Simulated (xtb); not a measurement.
A geometry relaxed with GFN2-xTB run with xtb 6.7.1, charge 0, multiplicity 1:

```xyz
16

H      1.1957    -2.3883     0.6844
C      1.5061     0.9844     0.3768
C      1.1055    -1.3300     0.5260
C      0.0923     0.6673    -0.0507
C      2.0489    -0.4004     0.7240
H     -3.0553     0.5299    -1.0715
C     -1.1055     1.3300    -0.5260
C     -2.0489     0.4004    -0.7240
H     -1.1957     2.3883    -0.6844
F     -1.5583    -1.8320    -1.4370
F      1.5583     1.8320     1.4370
F      2.2308     1.5841    -0.6032
C     -0.0923    -0.6673     0.0507
C     -1.5061    -0.9844    -0.3768
F     -2.2308    -1.5841     0.6032
H      3.0553    -0.5299     1.0715
```

Task: Write the SMILES of this molecule.

Result: `FC1(F)C=CC2=C1C=CC2(F)F`
